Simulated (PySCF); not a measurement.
Here is a computed GFN2-xTB geometry (Å):
```
atom  x, y, z in Å
C1    -0.804   -1.160    0.994
S2     0.066    0.416    0.901
C3    -1.369    1.537    0.547
F4    -0.851    2.722    0.192
C5     0.723    0.343   -0.858
F6    -0.304   -0.015   -1.657
C7     1.855   -0.687   -0.901
F8     2.216   -0.971    0.389
H9    -1.352   -1.359    0.077
H10   -1.483   -1.117    1.841
H11   -0.064   -1.936    1.179
H12   -1.972    1.146   -0.279
H13   -1.944    1.657    1.469
H14    1.027    1.363   -1.119
H15    1.509   -1.618   -1.364
H16    2.739   -0.311   -1.422
```

Charge +1, singlet.

**Question.** Read off the bonds between heavy atoms and their formal orders.

**Answer.** C1–S2 1.80 Å (single); S2–C3 1.86 Å (single); C3–F4 1.34 Å (single); S2–C5 1.88 Å (single); C5–F6 1.35 Å (single); C5–C7 1.53 Å (single); C7–F8 1.37 Å (single). Bonds to hydrogen (Å): C1–H9 1.09; C1–H10 1.09; C1–H11 1.09; C3–H12 1.10; C3–H13 1.09; C5–H14 1.10; C7–H15 1.10; C7–H16 1.09.

**Question.** Which species is it?

**Answer.** `C[S@+](CF)[C@H](F)CF`, [C4H8F3S]+.

**Question.** Name the point group.

**Answer.** C1 (no symmetry element, even within 0.4 Å).

**Question.** Describe the place of each heavy atom.

**Answer.** C1: S-methyl carbon; S2: sulfonium sulfur; C3: sp3 C–F carbon; F4: alkyl fluorine; C5: sp3 C–F carbon; F6: alkyl fluorine; C7: sp3 C–F carbon; F8: alkyl fluorine.

**Question.** What is the arrangement about C7?

**Answer.** It has 4 neighbours (C5, F8, H15, H16) and is tetrahedral (angles from 107.8° to 112.3°).

**Question.** What is the arrangement about C1?

**Answer.** It has 4 neighbours (S2, H9, H10, H11) and is tetrahedral (angles from 107.7° to 111.1°).

Time and hardware: the PBE0/pcSseg-1 NMR shielding run behind this (16 atoms in its input) took 33 s on one thread (processor not recorded).
